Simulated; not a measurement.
Born–Oppenheimer molecular dynamics of CH2SeSi (5 atoms, charge 0, multiplicity 1). It starts at the highest image of a converged band, a first-order saddle point between two minima.

Method: UKS PBE-D4/def2-SVP.

- ensemble: NVE (velocity Verlet)
- time step: 0.5 fs
- steps asked: 200
- starting velocities drawn for: 100 K
- seed: 3917

First frame:

```xyz
5
Properties=species:S:1:pos:R:3
C -0.231 -0.898 1.026
Si -0.011 0.521 -0.081
Se 1.677 -0.923 -0.008
H -1.137 -0.610 -0.376
H -0.299 1.910 -0.561
```

(1) What does the run give?

(2) What happens to the structure?

(3) How do temperature and energy run in time?

Answers

(1) All steps were run.

```yaml
steps_done: 200
time_covered: 100 fs
mean_temperature_over_the_second_half: 2330 K
spread_of_the_potential_energy_over_the_second_half: 68.1 meV per atom
mean_potential_energy_of_the_second_half_above_the_start: -173.1 meV per atom
```

The conserved energy stayed within 1.5 meV per atom of its start (net change -0.011 meV per atom), so the integration is sound. The kinetic energy rose, since the run started high on the potential surface and went downhill. A run of 0.1 ps of so small a system gives no equilibrium averages.

(2) Between its relaxed ends the band would form Si2–H4 and break C1–H4. These pairs go: Si2–H4 1.62 → 2.58 Å, C1–H4 1.69 → 1.28 Å. In the last frame they stand as before the step (other bonds may differ from the relaxed reactants and products). These pairs come and go: their bonding changes 10 times, last at 80 of 100 fs, so the outcome isn't settled. Also parted: C1–Se3 2.17 → 2.89 Å. It ends as one piece, CH2SeSi. Pairs count as bonded within 1.25 times the sum of covalent radii (0.12 Å more for H–H). This is one draw of velocities; another would differ in detail.

(3) 
```tsv
time (fs)	T (K)	potential energy less start (eV)	conserved less start (meV/atom)
0	100	0.000	0.00
5	19	0.032	0.03
10	78	0.009	0.01
15	27	0.028	0.04
20	186	-0.033	0.03
25	910	-0.313	0.17
30	2930	-1.097	0.09
35	3007	-1.128	-0.09
40	3633	-1.372	-0.42
45	4415	-1.679	-1.18
50	2574	-0.959	0.15
55	2919	-1.090	0.57
60	1521	-0.551	0.08
65	817	-0.278	0.08
70	1334	-0.480	-0.29
75	2553	-0.953	-0.45
80	1909	-0.701	0.13
85	2451	-0.907	0.99
90	1872	-0.686	0.28
95	3534	-1.336	-0.86
100	2592	-0.967	-0.01
```

Run time: 16 min on 2 threads of AMD EPYC (Zen 3), on a shared host, peak memory 0.17 GiB.
